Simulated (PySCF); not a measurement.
## A barrier at the coupled-cluster level

Start structure (CH6ClNSi, closed shell), relaxed at PBE0-D4/def2-TZVP:

```xyz
10
angstrom
Si -0.8464 1.0732 -0.1569
N 0.4148 0.0016 -0.5336
C 0.6799 -1.2212 0.1985
H -2.0968 0.2996 0.0085
H -0.9143 2.0962 -1.2231
Cl -0.6110 2.1009 1.6303
H 1.2264 0.3794 -0.9976
H 1.3643 -1.0778 1.0425
H -0.2571 -1.6159 0.5985
H 1.0991 -1.9854 -0.4612
```

The step: CH₆ClNSi ([CH3][NH][SiH2][Cl]) → CH₅N ([CH3][NH2]) + SiHCl ([SiH][Cl]) (still joined by a long Si–N bond); bonds formed: N2–H4; bonds broken: Si1–H4; bonds weakened to dative contacts: Si1–N2. Computed with PySCF 2.14 with density fitting (its default auxiliary sets; JK sets also for MP2 and CCSD(T)) (basis: def2-TZVPP and def2-QZVPP); correlated methods freeze the cores. Extrapolation: Hartree–Fock as exp(−7.88 √X), correlation as X^−2.97. Energies below are by CCSD(T) at an estimated basis limit (MP2 extrapolated from triple and quadruple zeta, plus CCSD(T) − MP2 in triple zeta).

Question: What are the electronic barrier and the energy of the step, from the start structure to the end structure? (An estimate is asked for; the value comes from the calculation.)

Answer: Computed: Barrier 71.64 kcal/mol; step energy 31.06 kcal/mol (uphill); reverse barrier, their difference, 40.58 kcal/mol. Barrier and step energy count from the start structure, the reverse barrier from the end structure.

The saddle point: One imaginary mode of 1537i cm⁻¹.
```
  pair  start (Å)  saddle (Å)  end (Å)
 N2–H4       2.59        1.39     1.02
Si1–N2       1.70        1.85     2.01
Si1–H4       1.48        1.62     2.52
```

Zero-point energy (harmonic, PBE0-D4): ZPE is 46.27 kcal/mol at the start and 44.54 kcal/mol at the saddle, so the barrier goes from 71.64 to 69.91 kcal/mol.

First-order rate constant out of the start structure at 698 K by transition-state theory, with harmonic vibrational free energies alone and no tunnelling: ΔA‡ = 71.22 kcal/mol, so k = (kB T/h) exp(−ΔA‡/kB T) ≈ 10^-9 s⁻¹ (an order of magnitude at best: rotation, the number of equivalent paths and anharmonicity are left out).

No T1 diagnostic of these runs exceeds 0.013. The restricted Hartree–Fock reference is unstable towards an unrestricted one at one or more of these structures.

Losses and insertions of silylenes and their heavier kin drive the gas-phase chemistry of silicon and germanium vapour deposition.

Labels in which every atom is bracketed show which atoms are joined, not bond orders.

For scale, one of the runs: CCSD(T)/def2-TZVPP, 230 basis functions, launched by `OMP_NUM_THREADS=4 python run.py`. Time: 15 min of wall clock on 4 CPU threads of an Intel Xeon; the host was shared. Peak host memory: 3.9 GiB.
